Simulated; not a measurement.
Valence configurations of the actinium ion Ac+ (all share [Rn]). All-electron calculation, Dirac Kohn-Sham, BLYP, spin-unpolarised, spherical densities, finite nucleus; open shells fill j = l - 1/2 first; Fermi nuclear charge, rms radius 5.6697 fm. Program: a radial shooting solver on a logarithmic mesh with Libxc functionals. Energies are relative to 7s2; eigenvalues in eV.

| valence | E (eV) | e(6d3/2) | e(7p1/2) | e(7s1/2) |
|---|---|---|---|---|
| 7s2 | 0.000 | - | - | -9.127 |
| 7s1.5 7p0.5 | 1.537 | - | -6.288 | -9.382 |
| 6d0.5 7s1.5 | 0.435 | -7.908 | - | -8.842 |
| 7s1 7p1 | 3.094 | - | -6.494 | -9.629 |
| 6d1 7s1 | 0.933 | -7.508 | - | -8.566 |
| 6d0.5 7s0.5 7p1 | 3.451 | -8.571 | -6.296 | -9.352 |

NIST lists [Rn] 7s2 as the ground configuration; this level of theory agrees among the configurations tried. The energies are those of spherical spin-averaged densities, not of single terms.

Time and hardware: 6 timed runs behind this needed 0.21 to 0.22 s of wall time each (median 0.21 s), on one thread (processor not recorded).
